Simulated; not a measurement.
Input:

Input:
```yaml
crystal:
  periodic: [false, false, false]
  atoms:
    - {symbol: C, position_ang: [2.48349978, -0.23604625, 0.09084684]}
    - {symbol: C, position_ang: [1.04953994, -0.61874748, -0.10823605]}
    - {symbol: C, position_ang: [0.03074003, 0.28828875, -0.34425069]}
    - {symbol: C, position_ang: [0.09872274, 1.66274627, -0.36108483]}
    - {symbol: C, position_ang: [-1.35090442, -0.31423946, -0.54920378]}
    - {symbol: C, position_ang: [-2.06167022, -0.53811599, 0.78588426]}
    - {symbol: H, position_ang: [3.02642597, -1.00827206, 0.65297125]}
    - {symbol: H, position_ang: [3.04993775, -0.07949686, -0.85136998]}
    - {symbol: H, position_ang: [2.55690229, 0.69763728, 0.65384927]}
    - {symbol: H, position_ang: [0.87177912, -1.67597568, -0.29656323]}
    - {symbol: H, position_ang: [1.01463716, 2.20239054, -0.16835780]}
    - {symbol: H, position_ang: [-0.79780254, 2.26966532, -0.41954034]}
    - {symbol: H, position_ang: [-1.96414967, 0.34991847, -1.16861330]}
    - {symbol: H, position_ang: [-1.27290179, -1.27641245, -1.06983763]}
    - {symbol: H, position_ang: [-2.17090983, 0.41034332, 1.30899520]}
    - {symbol: H, position_ang: [-1.46641991, -1.20200011, 1.40989580]}
    - {symbol: H, position_ang: [-3.05452016, -0.97877256, 0.64991173]}
basis:
  gaussian:
    orbitals: def2-TZVP
hamiltonian:
  xc: b3lyp
  dispersion: d3bj
total_charge: -1
relax: {f_tol: 0.002, max_steps: 150}
```

Task: What final total energy does it print?

Result: -235.33436 Eh (B3LYP-D3(BJ)/def2-TZVP). The basis has 252 functions.
